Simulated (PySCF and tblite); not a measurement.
Results of a calculation; reference values are marked as such.
C₃H₈O₃SSi, numbered as in [O:1]=[S:2]1(=[O:3])[CH2:4][C@H:5]([SiH3:6])[CH2:7][O:8]1.

Geometries GFN2-xTB; weights from CAM-B3LYP-D3(BJ)/pcSseg-1 (IEF-PCM, cyclohexane) energies and GFN2-xTB thermal corrections, with symmetry numbers and mirror pairs. Conformers within 2.5 kcal/mol (GFN2-xTB free energy) were kept, 4 at most. Of two unlike H on one atom, a is the less shielded (CAM-B3LYP/pcSseg-1 (IEF-PCM, cyclohexane)). Programs: PySCF with density fitting and tblite.

An NOE distance is ⟨r⁻⁶⟩^(−1/6) over all pairs of like atoms and, for the average, over conformers.

The 5-ring runs over atoms 2–4–5–7–8.

```csv
conformer,shape,weight %
1,"5-ring envelope (ring torsions 25, -47, 49, -29, 1°)",99.9
2,"5-ring twist (ring torsions -38, 52, -41, 15, 15°)",0.1
```

Which H–H contacts under 3.5 Å would NOEs report (pairs on one atom left out) at 298.15 K?


| pair | in 1 (Å) | in 2 (Å) | average (Å) |
| --- | --- | --- | --- |
| H4a ··· H5 | 2.36 | 2.47 | 2.36 |
| H5 ··· H7a | 2.43 | 2.48 | 2.43 |
| H4b ··· H7b | 2.85 | 4.24 | 2.85 |
| H4b ··· H5 | 3.04 | 2.75 | 3.04 |
| H5 ··· H7b | 3.05 | 2.61 | 3.05 |
| H5 ··· H6 | 3.14 | 3.12 | 3.14 |
| H4b ··· H6 | 3.20 | 3.14 | 3.20 |
| H6 ··· H7b | 3.30 | 3.21 | 3.30 |

Longer pairs under the limit may be missing.

In a model where alignment follows shape alone (order matrix 0.002 × (3G/tr G − 1)/2, G the second moments of the atom positions; splitting J + 2D), what are the one-bond C–H dipolar couplings D?

H4b 11.7 Hz (11.7 in conformer 1), H4a 8.7 Hz (8.7 in conformer 1), H5 13.3 Hz (13.3 in conformer 1), H7b 13.0 Hz (13.0 in conformer 1), H7a 3.1 Hz (3.1 in conformer 1).


Conformer gaps in pcSseg-1 on xTB geometries can be 2 kcal/mol off for S=O, P=O and other polar bonds.

Run time: the run behind this (16 atoms in its input) needed 1.8 min (wall time) on one thread of Intel Xeon Platinum 8259CL. The host was shared with other jobs.
